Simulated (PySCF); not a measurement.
B(H)3(NH3) (BH6N), SMILES B.N (of its parts, which are bonded in the computed structure), neutral, multiplicity 1. Atoms are numbered in the order given.

```xyz
8

B      0.0000     0.0000     0.9252
H      0.0000    -1.1695     1.2391
H      1.0128     0.5847     1.2391
H     -1.0128     0.5847     1.2391
N      0.0000     0.0000    -0.7249
H     -0.8213    -0.4742    -1.0898
H      0.8213    -0.4742    -1.0898
H      0.0000     0.9484    -1.0898
```

Geometry optimised at r2SCAN-D4/def2-TZVP.

Calculation: PBE0/def2-TZVPD (PySCF).

Mulliken values depend strongly on the basis, most of all with diffuse functions as here. ESP charges are fitted to the potential on shells at 1.4 to 2.0 van der Waals radii. Atomic charges (e):

```
atom  meta-Löwdin  Mulliken  IAO  ESP fit
----  -----------  --------  ---  -------
B1          -0.42     -0.38    …     0.29
H2          -0.02     -0.02    …    -0.21
H3          -0.02     -0.02    …    -0.21
H4          -0.02     -0.02    …    -0.21
N5          -0.31     -0.39    …    -0.59
H6           0.27      0.28    …     0.31
H7           0.27      0.28    …     0.31
H8           0.27      0.28    …     0.31
```

Problem. Some entries are withheld; supply them. (The exact figures need the calculation; the answer reports its results.)

Solution. 
- B1, IAO: -0.39
- H2, IAO: -0.02
- H3, IAO: -0.02
- H4, IAO: -0.02
- N5, IAO: -0.44
- H6, IAO: 0.30
- H7, IAO: 0.30
- H8, IAO: 0.30
